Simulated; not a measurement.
Reactions of Cl$_{2}$OSW, SMILES `[O]=[W](=[S])([Cl])[Cl]`.

Isolated molecules relaxed with PBE0-D4/def2-TZVP; ΔE leaves out vibrations. CCSD(T)/CBS adds triple-zeta CCSD(T) − MP2 to the extrapolated MP2 energy (def2 sets, frozen cores). This one scheme is used for every species. Functionals use def2-TZVPP. def2 core potentials past Kr. For W outer-core shells are correlated without core-valence functions, which leaves a few kJ/mol of doubt a bond. One conformer a species, not always the lowest.

```
                                                          reaction  CCSD(T)/CBS(def2) (eV)
 `[O]=[W](=[S])([Cl])[Cl]` + H₂O → `[O]=[W]([OH])(=[S])[Cl]` + HCl                    0.27
  `[O]=[W](=[S])([Cl])[Cl]` + H–F → `[O]=[W]([F])(=[S])[Cl]` + HCl                       ?
`[O]=[W](=[S])([Cl])[Cl]` + NH₃ → `[NH2][W](=[O])(=[S])[Cl]` + HCl                    0.39
`[O]=[W](=[S])([Cl])[Cl]` + CH₄ → `[CH3][W](=[O])(=[S])[Cl]` + HCl                    1.33
```

**Question.** Fill in the missing values. (An estimate is asked.)

**Answer.** The program gave: `[O]=[W](=[S])([Cl])[Cl]` + H–F → `[O]=[W]([F])(=[S])[Cl]` + HCl: +0.15 eV.

Largest T1 diagnostic: 0.023, for `[CH3][W](=[O])(=[S])[Cl]`.

Wall times of runs on species here (2 to 8 atoms): PBE0-D4/def2-TZVPP single point (10 runs), 0.15 to 12 s each; CCSD(T)/def2-TZVPP single point (10 runs), 0.25 s to 4.6 min each. They ran on 2 to 4 threads of various AMD EPYC, Arm Neoverse and Intel Xeon processors (where recorded). Some hosts were shared, so the times are rough. The program was a development build.
